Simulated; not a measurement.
fac-VBr3(py)3 (C₁₅H₁₅Br₃N₃V), relaxed as a singlet with RKS PBE-D4/def2-SVP, starting from the PBE-D4/def2-SVP geometry of the neutral triplet. Force threshold 0.03 eV/Å.

Single mean-field runs in def2-SVP are fitted with def2-universal-jkfit. The restricted singlet is unstable towards broken spin symmetry in Hartree–Fock (as tested in another run); at PBE-D4/def2-SVP this wasn't settled. An occupied level lies above an empty one. The name describes the triplet; other states may take another shape. At PBE-D4/def2-SVP a triplet of charge 0 lies 0.96 eV below the restricted singlet, each at its own geometry.

Start:

Cartesian coordinates in Å:
```
V -1.2934 0.0397 1.4878
Br -3.5360 -0.8642 1.1690
N 0.7284 0.7377 1.1961
C 1.4003 0.5991 0.0279
C 2.7036 1.0670 -0.1573
C 3.3517 1.7096 0.9092
C 2.6594 1.8527 2.1202
C 1.3554 1.3578 2.2295
H 0.8626 0.0900 -0.7851
H 3.1979 0.9257 -1.1291
H 4.3778 2.0913 0.7973
H 3.1192 2.3472 2.9879
H 0.7713 1.4471 3.1568
Br -0.7195 -0.9646 3.6484
N -1.5640 1.0969 -0.4693
C -2.1496 0.5242 -1.5443
C -2.2849 1.1730 -2.7769
C -1.8020 2.4819 -2.9127
C -1.2064 3.0860 -1.7969
C -1.1066 2.3651 -0.6021
H -2.5586 -0.4838 -1.3910
H -2.7768 0.6520 -3.6109
H -1.8989 3.0242 -3.8657
H -0.8250 4.1166 -1.8373
H -0.6838 2.8171 0.3075
Br -1.9285 2.1553 2.5672
N -0.4760 -1.8493 0.5909
C 0.7436 -2.2784 0.9990
C 1.3426 -3.4447 0.5135
C 0.6590 -4.2228 -0.4316
C -0.6135 -3.7994 -0.8365
C -1.1406 -2.6186 -0.3008
H 1.2309 -1.6742 1.7766
H 2.3328 -3.7383 0.8909
H 1.1021 -5.1481 -0.8303
H -1.2121 -4.3805 -1.5530
H -2.1624 -2.2903 -0.5448
```

```csv
step,energy (eV),largest force component (eV/Å),SCF passes
1,-255996.6033,0.948,53
2,-255996.6726,0.593,36
3,-255996.7209,0.430,36
4 (rejected),-255996.4383,2.447,35
5,-255996.7362,0.095,29
6,-255996.7386,0.089,27
7,-255996.7410,0.038,28
8,-255996.7417,0.028,29
9,-255996.7420,0.028,28
```

Force components are those of the run's own axes.

End:

Cartesian coordinates in Å:
```
V -1.2769 -0.0182 1.5226
Br -3.5479 -0.7092 1.2451
N 0.7044 0.7905 1.2408
C 1.4034 0.5575 0.0994
C 2.7028 1.0287 -0.1027
C 3.3339 1.7514 0.9209
C 2.6220 1.9747 2.1106
C 1.3192 1.4865 2.2344
H 0.8866 -0.0217 -0.6774
H 3.2109 0.8156 -1.0541
H 4.3602 2.1283 0.7969
H 3.0654 2.5331 2.9475
H 0.7191 1.6548 3.1400
Br -0.5576 -0.9460 3.6173
N -1.4790 0.9842 -0.4380
C -1.9734 0.3809 -1.5441
C -2.0913 1.0288 -2.7771
C -1.6926 2.3697 -2.8841
C -1.1969 3.0038 -1.7360
C -1.1095 2.2864 -0.5394
H -2.2919 -0.6629 -1.4325
H -2.4991 0.4791 -3.6377
H -1.7794 2.9112 -3.8383
H -0.8882 4.0591 -1.7513
H -0.7744 2.7629 0.3934
Br -1.9580 2.0871 2.6330
N -0.5609 -1.8049 0.6419
C 0.7156 -2.2311 0.9094
C 1.2927 -3.3560 0.3198
C 0.5581 -4.1215 -0.5988
C -0.7655 -3.7226 -0.8481
C -1.2801 -2.5901 -0.2175
H 1.2702 -1.6529 1.6589
H 2.3227 -3.6253 0.5969
H 0.9924 -5.0068 -1.0857
H -1.4214 -4.2960 -1.5199
H -2.3357 -2.3089 -0.3457
```

By distances, no bond broke or formed. The bond that changes most is V1–N27, from 2.25 to 2.12 Å (atoms count from 1).

The force fell under the threshold at step 8, but the optimiser went on. No frequencies were taken in this run, so the end may be a saddle point.

It took 44 s on 2 threads of AMD EPYC 7R13 on a shared host and a share (18 GiB) of an NVIDIA H100 80GB HBM3.
